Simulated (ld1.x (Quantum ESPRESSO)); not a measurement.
## Pseudopotential generation for Zn: ultrasoft, PBE, fully relativistic.

| Item | Value |
| --- | --- |
| Element | zinc |
| Generator | ld1.x (Quantum ESPRESSO) 7.5 |
| Type | ultrasoft |
| Functional | PBE |
| Relativity | fully relativistic |
| Frozen core | [Ar] |
| Valence charge | 12 |
| Reference configuration | 3d10 4s1.5 4p0.5 |
| Partial waves | 4s (bound): rcut 1.15, rcutus 1.50 bohr; 4s channel at 3.3 Ry: rcut 1.15, rcutus 1.50 bohr; 4p (bound): rcut 2.45, rcutus 3.25 bohr; 4p channel at 0.35 Ry: rcut 2.45, rcutus 3.25 bohr; 3d (bound): rcut 0.75, rcutus 1.00 bohr; 3d channel at 0.35 Ry: rcut 0.75, rcutus 1.00 bohr |
| Local potential | all-electron potential smoothed inside 2.15 bohr (lloc = -2) |
| Core correction | Bessel-smoothed model core inside 1.00 bohr |
| Augmentation charge | built from norm-conserving waves at rcut, not smoothed further |

Open shells are filled in proportion to 2j + 1 (rel_dist='average').

Task: Does the generator finish with these settings?

Result: No. ld1.x (Quantum ESPRESSO) 7.5 stopped with "run_pseudo: Errors in PS-KS equation": the pseudo-atom solver did not find the valence states with the expected number of nodes, which is the usual sign of a ghost state. Before that it printed "Warning: n=1, l=0 expected 0 nodes, found 1".

Timing: the run behind this lasted 0.81 s of wall time on one thread (processor not recorded).
